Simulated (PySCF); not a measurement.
The dipole of `CC(C)[C@H](F)CC(=O)Cl` from its density and from atomic charges.

Coordinates (GFN2-xTB, Å) and charges (e) from the PBE0/pcSseg-1 density (PySCF):

```tsv
atom	x	y	z	Mulliken	IAO	Hirshfeld	ESP-fitted
C1	-0.726	0.257	1.334	-0.2408	-0.4282	-0.1211	-0.5811
C2	-0.835	-0.462	-0.006	-0.3869	-0.1089	-0.0292	+0.3837
C3	-2.136	-0.080	-0.713	-0.2090	-0.4215	-0.1204	-0.5266
C4	0.352	-0.129	-0.915	+0.1907	+0.1863	+0.0660	+0.0840
F5	0.231	-0.866	-2.081	-0.3359	-0.3317	-0.1043	-0.2444
C6	1.725	-0.471	-0.322	-0.1597	-0.3295	-0.0806	-0.3009
C7	2.279	0.518	0.649	+0.2155	+0.3686	+0.1949	+0.4510
O8	2.774	0.296	1.702	-0.2852	-0.3423	-0.1936	-0.3673
Cl9	2.221	2.185	0.053	-0.1128	-0.0963	-0.0347	-0.1475
H10	-1.626	0.080	1.917	+0.1290	+0.1506	+0.0486	+0.1579
H11	-0.624	1.330	1.186	+0.1157	+0.1405	+0.0331	+0.1415
H12	0.123	-0.097	1.913	+0.1425	+0.1429	+0.0333	+0.1560
H13	-0.833	-1.545	0.160	+0.1234	+0.1342	+0.0380	+0.0039
H14	-2.992	-0.395	-0.122	+0.1182	+0.1427	+0.0438	+0.1347
H15	-2.190	0.998	-0.851	+0.1060	+0.1356	+0.0403	+0.1367
H16	-2.194	-0.558	-1.688	+0.1303	+0.1522	+0.0376	+0.1327
H17	0.319	0.923	-1.225	+0.1183	+0.1401	+0.0255	+0.0843
H18	2.426	-0.527	-1.161	+0.1860	+0.1932	+0.0634	+0.1677
H19	1.694	-1.449	0.164	+0.1550	+0.1714	+0.0593	+0.1336
```

**Question.** Compute μ = Σ q r for each scheme (1 e·Å = 4.803 D) and compare with the dipole of the full density.

**Answer.** The full density gives (-1.42, -0.70, -0.41) D, 1.64 D in size; dipole vectors point from the negative to the positive end.

| scheme | μx | μy | μz | size (D) | share of the full size (%) | angle to the full dipole (°) |
| --- | --- | --- | --- | --- | --- | --- |
| Mulliken | -1.82 | -0.06 | 0.34 | 1.86 | 113 | 35 |
| IAO | -1.35 | 0.11 | 0.00 | 1.36 | 83 | 34 |
| Hirshfeld | -0.51 | -0.14 | -0.45 | 0.70 | 43 | 28 |
| ESP-fitted | -1.45 | -0.75 | -0.37 | 1.67 | 102 | 2 |

**Question.** Which set comes closest?

**Answer.** Length of the difference vector: ESP-fitted 0.07 D, IAO 0.90 D, Mulliken 1.07 D, Hirshfeld 1.07 D. Closest: ESP-fitted. ESP charges are fitted to the potential around the molecule, whose slowest-falling term is the dipole's. 

**Question.** What is left for the Hirshfeld atoms' own dipoles?

**Answer.** The shares of the density sum to the whole, so what Σ q r misses lies in dipoles about the nuclei. The atomic dipoles sum to (-1.42, -0.70, -0.41) − (-0.51, -0.14, -0.45) = (-0.91, -0.56, 0.04) D, 1.07 D in size.

**Question.** With the origin at the mean of the coordinates, (-0.001, 0.000, 0.000) Å, which are the largest single terms, by size, of the ESP-fitted dipole along the direction of the full one?

**Answer.** C3 -5.24, O8 +5.23, C7 -5.12, Cl9 +2.04, H14 +1.81 D; all 19 atoms together +1.67 D. The single terms depend on the origin, their sum doesn't.

**Question.** Give the size of the full dipole in other units.

**Answer.** 1.64 D = 0.644 au = 0.341 e·Å = 5.46 × 10⁻³⁰ C·m.

Geometry: GFN2-xTB, one conformer, isolated molecule.

The run behind these numbers computed NMR shieldings as well. Hardware: one thread, Intel Xeon Platinum 8559C (x86_64), shared host with 32 logical CPUs at a one-minute load of 5.9. Cost: 33 s, 0.95 GiB resident at most.

Conformer computed: `[CH3:1][CH:2]([CH3:3])[C@H:4]([F:5])[CH2:6][C:7](=[O:8])[Cl:9]`: C1–C2–C4–F5 177°, C2–C4–C6–C7 -80°, C4–C6–C7–O8 134°.
